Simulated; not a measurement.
Ag17+, 30 electrons, occupied as [Ar] 3d10 4s2. Method: scalar-relativistic Kohn-Sham, LDA (Slater exchange, Perdew-Wang correlation), spin-unpolarised, spherical densities, finite nucleus; Fermi nuclear charge, rms radius 4.5454 fm; computed with a radial shooting solver on a logarithmic mesh with Libxc functionals.

Radial electron density D(r) = 4 pi r^2 rho(r):

| r (bohr) | D(r) (e/bohr) |
|---|---|
| 0.001071 | 1.407 |
| 0.001373 | 2.179 |
| 0.001759 | 3.348 |
| 0.002272 | 5.161 |
| 0.002911 | 7.743 |
| 0.003731 | 11.42 |
| 0.004781 | 16.49 |
| 0.006127 | 23.15 |
| 0.007851 | 31.38 |
| 0.01014 | 40.99 |
| 0.013 | 50.12 |
| 0.01665 | 57.17 |
| 0.02134 | 60.11 |
| 0.02735 | 58.16 |
| 0.03505 | 53.45 |
| 0.04527 | 51.29 |
| 0.05801 | 56.90 |
| 0.07434 | 68.45 |
| 0.09526 | 75.63 |
| 0.1221 | 69.07 |
| 0.1564 | 54.65 |
| 0.2021 | 49.79 |
| 0.259 | 57.09 |
| 0.3318 | 56.19 |
| 0.4252 | 37.60 |
| 0.5449 | 17.07 |
| 0.7039 | 7.041 |
| 0.902 | 3.378 |
| 1.156 | 1.036 |
| 1.481 | 0.1310 |
| 1.898 | 0.005272 |

D(r) has 3 maxima, at r = 0.0219, 0.0968, 0.292 bohr, and minima at 0.0435, 0.191 bohr, inside which lie 2.02, 11.20 electrons.

The calculation behind this took 3.5 s on one thread (processor not recorded).
